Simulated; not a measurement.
Total energies of Cu(THT)(OtBu) (C8H17CuOS) from the program at PBE0-D4/def2-TZVP, gas phase (1 Eh = 27.2114 eV = 2625.5 kJ/mol). The reference geometry is relaxed at PBE-D4/def2-SVP.

| atom | x (Å) | y (Å) | z (Å) |
| --- | --- | --- | --- |
| Cu1 | 0.167 | -0.257 | -0.191 |
| S2 | 0.470 | -0.559 | -2.309 |
| C3 | 0.494 | 1.202 | -2.972 |
| C4 | -0.850 | 1.428 | -3.679 |
| C5 | -1.898 | 0.533 | -3.005 |
| C6 | -1.268 | -0.853 | -2.915 |
| H7 | 1.366 | 1.300 | -3.646 |
| H8 | 0.639 | 1.866 | -2.100 |
| H9 | -1.132 | 2.500 | -3.644 |
| H10 | -0.761 | 1.148 | -4.750 |
| H11 | -2.123 | 0.902 | -1.981 |
| H12 | -2.851 | 0.507 | -3.573 |
| H13 | -1.759 | -1.538 | -2.199 |
| H14 | -1.200 | -1.347 | -3.906 |
| O15 | -0.232 | 0.103 | 1.525 |
| C16 | 0.548 | -0.362 | 2.596 |
| C17 | 1.976 | 0.220 | 2.511 |
| C18 | -0.134 | 0.123 | 3.892 |
| C19 | 0.616 | -1.904 | 2.589 |
| H20 | 2.615 | -0.071 | 3.373 |
| H21 | 2.466 | -0.136 | 1.579 |
| H22 | 1.924 | 1.326 | 2.465 |
| H23 | -0.204 | 1.229 | 3.884 |
| H24 | 0.417 | -0.193 | 4.802 |
| H25 | -1.165 | -0.280 | 3.942 |
| H26 | 1.114 | -2.249 | 1.656 |
| H27 | -0.411 | -2.322 | 2.599 |
| H28 | 1.176 | -2.317 | 3.455 |

```
                 state                    geometry  energy (Eh)
      charge 0 singlet                   reference  -2428.39902
      charge 1 doublet                   reference  -2428.13478
      charge 1 doublet  relaxed at PBE-D4/def2-SVP  -2428.14205
     charge -1 doublet                   reference  -2428.36581
     charge -1 doublet  relaxed at PBE-D4/def2-SVP  -2428.42845
free Cu atom (doublet)                           –  -1640.24417
 free S atom (triplet)                           –   -397.97371
 free C atom (triplet)                           –    -37.80537
 free H atom (doublet)                           –     -0.50104
 free O atom (triplet)                           –    -75.01860
```

Single mean-field runs in def2-TZVP are fitted with def2-universal-jkfit.

**Question.** Work out the vertical ionisation energy to the doublet.

**Answer.** E(charge 1 doublet) − E(charge 0 singlet) = -2428.13478 − (-2428.39902) = 0.26424 Eh = 7.19 eV. For comparison, −ε of the highest occupied level is 5.56 eV at this level, 1.63 eV less.

**Question.** Work out the vertical electron affinity, to the doublet.

**Answer.** E(charge 0 singlet) − E(charge -1 doublet) = -2428.39902 − (-2428.36581) = -0.03321 Eh = -0.90 eV; negative, so the extra electron isn't bound. The basis lacks diffuse functions, which makes affinities too small.

**Question.** Give the fundamental gap IE − EA, the Mulliken electronegativity (IE + EA)/2 and the hardness (IE − EA)/2.

**Answer.** From the values in Eh: IE − EA = 0.26424 − (-0.03321) = 0.29745 Eh = 8.09 eV; (IE + EA)/2 = 3.14 eV; (IE − EA)/2 = 4.05 eV. The HOMO–LUMO gap of the same run is 4.96 eV, 3.13 eV smaller than the fundamental gap.

**Question.** How much does the charge 1 doublet relax, and what is the adiabatic ionisation energy?

**Answer.** Relaxation: -2428.13478 − (-2428.14205) = 0.00727 Eh = 0.20 eV. Adiabatic ionisation energy: 0.25697 Eh = 6.99 eV, without zero-point energy. 

**Question.** How much does the charge -1 doublet relax, and what is the adiabatic electron affinity?

**Answer.** Relaxation: -2428.36581 − (-2428.42845) = 0.06264 Eh = 1.70 eV. Adiabatic electron affinity: 0.02943 Eh = 0.80 eV, without zero-point energy. Bonds change on the way (1 lost, 1 formed), so the relaxed form is another species. 

**Question.** What is the binding energy per atom against free atoms?

**Answer.** Atoms: 1 × (-1640.24417) + 1 × (-397.97371) + 8 × (-37.80537) + 17 × (-0.50104) + 1 × (-75.01860) = -2424.19712 Eh. Binding: -2424.19712 − (-2428.39902) = 4.20190 Eh = 114.34 eV, or 4.08 eV for each of 28 atoms (no zero-point energy, no counterpoise term).

At PBE0-D4/def2-TZVP the highest occupied level of the charge -1 doublet lies above zero (up to 2.47 eV). By energy differences it is unbound by 0.90 eV (vertical, against the charge 0 singlet, at PBE0-D4/def2-TZVP) and held by the finite basis.

Time and hardware: 5 timed runs behind this (PBE0-D4/def2-TZVP single point; inputs of 28 atoms) needed 3.1 to 6.5 s of wall time each (median 5.5 s), on one NVIDIA H100 GPU, with 2 threads of AMD EPYC 7R13. Launch command: `dft run in.yaml --threads 2 --pin off --events-out ev --progress --plain --max-ram 22528MiB --backend cuda --devices 0, --max-vram 18GiB`. The hosts and some GPUs were shared, so the times are rough. The program was a development build.
